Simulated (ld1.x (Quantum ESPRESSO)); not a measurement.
**Pseudopotential generation for iodine (I): ultrasoft, PBEsol, scalar-relativistic.**

Input for ld1.x (Quantum ESPRESSO) 7.5:

```
&input
   title='I', zed=53., rel=1, dft='PBESOL', iswitch=3,
   config='[Kr] 4d10 5s1.75 5p5.25',
   nld=3, rlderiv=2.25, eminld=-6.0, emaxld=5.0, deld=0.02
 /
 &inputp
   pseudotype=3, tm=.true., lloc=-1, rcloc=1.30,
   nlcc=.true., rcore=1.35,
   which_augfun='PSQ', rmatch_augfun=0.95,
   file_pseudopw='I.UPF', file_wfcaegen='ae.wfc', file_wfcncgen='nc.wfc', file_beta='beta', file_chi='chi', file_wfcusgen='us.wfc'
 /
6
5S  1  0   1.75   0.00  1.25  1.70  0.0
5S  1  0   0.00   0.70  1.25  1.70  0.0
5P  2  1   5.25   0.00  1.80  2.05  0.0
5P  2  1   0.00   4.05  1.80  2.05  0.0
4D  3  2  10.00   0.00  1.25  1.65  0.0
4D  3  2   0.00  -3.15  1.25  1.65  0.0
 &test
   configts(1)='4d10 5s1.75 5p5.25'
 /
```

Command:

```bash
ld1.x < I.in > I.out
```

The program printed (shortened: banner, matrices, multipoles, cross overlaps and the repeated all-electron block are left out):

```
[... start of the log left out ...]
     s(3D/3D) =  1.000000  <r> =   0.2887  <r2> =    0.0986  r(max) =   0.2327
     s(4D/4D) =  1.000000  <r> =   0.9215  <r2> =    0.9948  r(max) =   0.7825
     s(5S/5S) =  1.000000  <r> =   1.9595  <r2> =    4.3544  r(max) =   1.6984
     s(5P/5P) =  1.000000  <r> =   2.4592  <r2> =    6.9904  r(max) =   2.0233

     ------------------------ End of All-electron run ------------------------

     --------------------- Generating US pseudopotential ---------------------

      Generating local potential from pseudized AE potential:
      Matching radius rcloc =   1.3000

      Local pseudo, rcloc= 1.290 Estimated cut-off energy=    15.03 Ry

      Computing core charge for nlcc:

       r > 1.36 : true rho core
       r < 1.36 : rho core = a sin(br)/r    a=   2.93  b=   2.05

      Integrated core pseudo-charge :   2.31
      Wfc-us  5S rcutus= 1.698  Estimated cut-off energy=    15.39 Ry
      Wfc-us  5S rcutus= 1.698  Estimated cut-off energy=    18.41 Ry
      Wfc-us  5P rcutus= 2.074  Estimated cut-off energy=    17.49 Ry
      Wfc-us  5P rcutus= 2.074  Estimated cut-off energy=    30.63 Ry
      Wfc-us  4D rcutus= 1.657  Estimated cut-off energy=    44.69 Ry
      Wfc-us  4D rcutus= 1.657  Estimated cut-off energy=    58.90 Ry

     Q pseudized with Bessel functions
     Expected ecutrho=     421.0516 due to l1=  2   l2=  2

 %%%%%%%%%%%%%%%%%%%%%%%%%%%%%%%%%%%%%%%%%%%%%%%%%%%%%%%%%%%%%%%%%%%%%%%%%%%%%%
     Error in routine chargeps (1):
     negative rho
 %%%%%%%%%%%%%%%%%%%%%%%%%%%%%%%%%%%%%%%%%%%%%%%%%%%%%%%%%%%%%%%%%%%%%%%%%%%%%%

     stopping ...
```

The run stopped because the spherical valence density built from the smooth waves and the augmentation charge turned negative at some radius.

The run took about 0.14 s on one core of a shared server CPU.
